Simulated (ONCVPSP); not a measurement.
## Cutoff test, thorium, ONCV

- Element: Th (Z = 90)
- Generator: ONCVPSP 4.0.1
- Type: optimised norm-conserving Vanderbilt (ONCV)
- Functional: PBEsol
- Relativity: fully relativistic
- Frozen core: [Xe] 4f14
- Valence charge: 22
- Reference configuration: 5d10 6s2 6p6 6d2 7s1.75 (charge +0.25)
- Partial waves: 6s+7s: rc 2.90 bohr, ncon 4, nbas 8, qcut 5.1 1/bohr, 3 projectors, debl 2.9 Ha; 6p: rc 2.20 bohr, ncon 4, nbas 7, qcut 4 1/bohr, 2 projectors, debl 2.1 Ha; 5d+6d: rc 1.60 bohr, ncon 4, nbas 9, qcut 9.1 1/bohr, 3 projectors, debl 1.4 Ha; f scattering state at 0.14 Ha: rc 2.75 bohr, ncon 4, nbas 8, qcut 4.3 1/bohr, 2 projectors, debl 4 Ha
- Local potential: polynomial inside 1.20 bohr (lpopt 5, dvloc0 4 Ha)
- Core correction: Teter function, fcfact 2.75, rcfact 1.15

Open shells are filled in proportion to 2j + 1.

In the f channel the program set the typed energies aside and used -0.178, 3.822 Ha (j = l + 1/2; the other j can differ).

**Question.** For each optimised wave give the share of its norm inside rc, the residual kinetic energy above qcut (Ha) and the cutoffs (Ha) for errors of 10, 1, 0.1 and 0.01 mHa per electron.

**Answer.**

```csv
wave,norm inside rc,residual KE,10 mHa,1 mHa,0.1 mHa,0.01 mHa
6s,0.989,2.5e-08,4.5,7.0,8.8,10.3
7s,0.190,1.8e-07,3.5,7.3,9.3,10.8
s projector 3,0.120,3.1e-05,8.0,10.5,12.1,16.7
6p j=3/2,0.693,2.6e-03,5.7,14.4,28.9,35.4
p projector 2 j=3/2,0.097,5.1e-03,6.8,14.7,31.6,38.0
6p j=1/2,0.819,1.8e-03,3.9,13.2,28.9,35.8
p projector 2 j=1/2,0.110,4.1e-03,4.6,15.6,34.8,41.2
5d j=5/2,0.963,1.1e-05,28.4,33.5,37.6,43.6
6d j=5/2,0.061,5.0e-06,23.8,30.6,36.0,40.1
d projector 3 j=5/2,0.098,1.4e-05,26.2,32.7,37.7,42.9
5d j=3/2,0.970,1.5e-05,29.1,34.1,38.1,47.3
6d j=3/2,0.073,9.6e-06,25.2,31.9,36.9,42.1
d projector 3 j=3/2,0.106,2.4e-05,27.2,33.7,38.6,44.6
f projector 1 j=7/2,0.910,2.3e-02,13.5,33.8,40.7,61.0
f projector 2 j=7/2,0.158,5.8e-01,41.7,48.2,65.2,99.6
f projector 1 j=5/2,0.922,2.4e-02,14.0,34.0,41.7,62.6
f projector 2 j=5/2,0.160,6.0e-01,41.8,48.3,65.9,100.1
```

The occupied waves need 34 Ha and 38 Ha for 1 and 0.1 mHa. Note: ghosts flagged at negative energy: s at -52.6 eV, f7/2 at -172.7 eV, f5/2 at -142.1 eV; GHOST(+) flagged for p3/2 at 25.6 eV, p1/2 at 57.1 eV. A true bound ghost makes a file unfit for plane-wave use.

Run time: the ONCVPSP run behind this took 11 s (wall time) on one thread (processor not recorded).
